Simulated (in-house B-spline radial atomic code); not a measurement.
Inner levels of fermium as electrons are removed. A shift is the extra binding of the orbital against the neutral atom ([Rn] 5f5/2(6) 5f7/2(6) 7s2). The density at the nucleus is averaged over the nuclear charge. Computed with an all-electron radial atomic-structure program (B-spline basis): Dirac-Hartree-Fock, jj configuration that fills j = l - 1/2 first, finite nuclei.

A number in brackets counts the electrons of a j subshell.

```
  ion                                  configuration  shift of 4f5/2 (eV)  shift of 4d5/2 (eV)  shift of 3d5/2 (eV)  radius of 4f5/2 (bohr)  radius of 4d5/2 (bohr)  radius of 3d5/2 (bohr)  Σ<r²> (bohr²)  change of density at nucleus (bohr⁻³)
Fm10+                                  [Rn] 5f5/2(4)               191.02               190.32               191.83                 0.30111                 0.31805                 0.12707         30.742                                 2349.9
Fm11+  [Xe] 4f14 5d10 5f5/2(6) 5f7/2(1) 6s2 6p1/2(2)               190.68               189.42               190.37                 0.30091                 0.31817                 0.12707         25.936                                 2215.4
Fm12+           [Xe] 4f14 5d10 5f5/2(6) 6s2 6p1/2(2)                    ?                    ?                    ?                       ?                       ?                       ?              ?                                      ?
Fm13+           [Xe] 4f14 5d10 5f5/2(5) 6s2 6p1/2(2)                    ?                    ?                    ?                       ?                       ?                       ?              ?                                      ?
Fm14+           [Xe] 4f14 5d10 5f5/2(5) 6s2 6p1/2(1)               269.01               267.68               270.17                 0.30088                 0.31791                 0.12706         21.365                                 2923.8
Fm15+                    [Xe] 4f14 5d10 5f5/2(5) 6s2               292.72               291.37                294.3                 0.30078                 0.31784                 0.12705         19.675                                 2655.7
```

**Question.** Fill in the row of Fm12+.

**Answer.** shift of 4f5/2 (eV): 217.81; shift of 4d5/2 (eV): 216.26; shift of 3d5/2 (eV): 217.6; radius of 4f5/2 (bohr): 0.30075; radius of 4d5/2 (bohr): 0.31808; radius of 3d5/2 (bohr): 0.12706; Σ<r²> (bohr²): 24.469; change of density at nucleus (bohr⁻³): 2670.7.

**Question.** Fill in the row of Fm13+.

**Answer.** shift of 4f5/2 (eV): 245.83; shift of 4d5/2 (eV): 244.53; shift of 3d5/2 (eV): 246.6; radius of 4f5/2 (bohr): 0.30097; radius of 4d5/2 (bohr): 0.31797; radius of 3d5/2 (bohr): 0.12706; Σ<r²> (bohr²): 23.13; change of density at nucleus (bohr⁻³): 3169.6.

Timing: 7 timed runs behind this needed 1 to 2.4 s of wall time each (median 1.4 s), on one thread (processor not recorded).
